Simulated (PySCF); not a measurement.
H$_{5}$BClNO$_{2}$ (SMILES N.OB(O)Cl), singlet, at the geometry of the source list. Base run: HF/6-31G run with PySCF.

The PySCF input:
```python
from pyscf import gto, scf, solvent

mol = gto.Mole()
mol.atom = '''
    B    -0.48280000    0.48710000    0.40410000
    Cl   -0.13670000    2.20320000    0.10880000
    O    -0.06390000    0.03950000    1.63220000
    H    -0.26660000   -0.87100000    1.84810000
    O    -1.59460000    0.00910000   -0.24710000
    H    -2.01000000   -0.76140000    0.13530000
    N     0.96170000   -0.22600000   -0.80530000
    H     1.18820000   -1.21010000   -0.74060000
    H     1.77870000    0.33490000   -0.60070000
    H     0.62610000   -0.00530000   -1.73480000
'''
mol.basis = '6-31g'
mol.verbose = 4
mol.build()

mf = scf.RHF(mol)
mf.kernel()
```

Each row names what was changed in the base input (with any setting that the change needs).

```tsv
change	ΔE vs base (kJ/mol)	dipole (D)	HOMO-LUMO gap (eV)
base	0.00	6.82	16.06
model = COSMO; solvent = tetrahydrofuran	-73.9	7.80	17.17
model = IEF-PCM; solvent = toluene	-42.4	7.39	16.76
model = SS(V)PE; solvent = tetrahydrofuran	-72.9	7.79	17.15
model = IEF-PCM; solvent = tetrahydrofuran; lebedev_order = 41	-74.3	7.81	17.17
model = IEF-PCM; solvent = tetrahydrofuran; lebedev_order = 11	-71.9	7.79	17.14
model = IEF-PCM; solvent = n-hexane	-32.5	7.26	16.61
model = IEF-PCM; solvent = tetrahydrofuran; r_probe = 0.5	-37.3	7.44	16.82
model = ddCOSMO; solvent = tetrahydrofuran	-60.9	7.72	17.11
model = IEF-PCM; solvent = tetrahydrofuran; vdw_scale = 1.1	-92.4	7.95	17.26
model = IEF-PCM; solvent = acetonitrile	-89.1	8.01	17.33
model = IEF-PCM; solvent = water	-91.4	8.04	17.35
```

The base is the gas phase, so ΔE is the electrostatic part of solvation at a fixed geometry, without cavity and dispersion terms.
